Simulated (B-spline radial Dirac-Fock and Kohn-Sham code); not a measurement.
**Es⁷⁴⁺: scattering cross sections and density moments**

System: einsteinium as Es⁷⁴⁺ in the configuration [Ar] 3d7.

Input file task.json (cfg lists n, l and occupation; rrms is the nuclear radius in fm):

```json
{"items": [{
  "Z": 99,
  "q": 74,
  "cfg": [[1, 0, 2], [2, 0, 2], [2, 1, 6], [3, 0, 2], [3, 1, 6], [3, 2, 7]],
  "A": 252,
  "rrms": 5.8505,
  "do": ["scatter"],
  "s": [0.0, 0.04, 0.05, 0.06, 0.08, 0.1, 0.13, 0.17, 0.22, 0.28, 0.36, 0.46, 0.59, 0.75, 0.97, 1.24, 1.58, 2.03, 2.6, 3.32, 4.26, 5.45, 6.98],
  "pz": [0, 0.1, 0.2, 0.3, 0.4, 0.5, 0.6, 0.8, 1.0, 1.2, 1.4, 1.6, 1.8, 2.0, 2.5, 3.0, 4.0, 5.0, 7.0, 10.0, 15.0, 20.0, 30.0, 40.0, 60.0, 100.0],
  "hv_scatter": [1000, 2000, 5000, 20000, 50000, 200000, 500000, 1000000]
}]}
```

Command: `python xray_run.py task.json out`

Level of theory: Dirac-Fock densities; an atomic code on a B-spline grid.

| Quantity | Value |
| --- | --- |
| Sum of ⟨r⟩ | 2.288 bohr |
| Sum of ⟨r²⟩ | 0.2974 bohr² |
| Sum of ⟨1/r⟩ | 691.10 per bohr |
| Langevin diamagnetic susceptibility | -0.236 × 10⁻⁶ cm³/mol |
| Lamb shielding (α²/3)Σ⟨1/r⟩ | 12270 ppm |

Coherent scattering is the Thomson cross section weighted by f₀², without anomalous dispersion; incoherent scattering is Klein-Nishina weighted by S. The Lamb formula is the non-relativistic shielding expression. Electron correlation is left out. A dash stands where the photon energy is too low for the impulse approximation behind that column.

```
hν (keV)  coherent (b)  incoherent (b)  incoherent per electron (b)
       1         415.5               –                            –
       2         414.8               –                            –
       5         409.9               –                            –
      20         336.5               –                            –
      50         163.9               –                            –
     200         22.38           7.637                        0.305
     500         4.581           6.531                        0.261
    1000         1.261           5.055                        0.202
```

Incoherent scattering overtakes coherent scattering between 200 and 500 keV.

Values without a named source are computed, but for edge energies of neutral atoms, which are taken from tables.
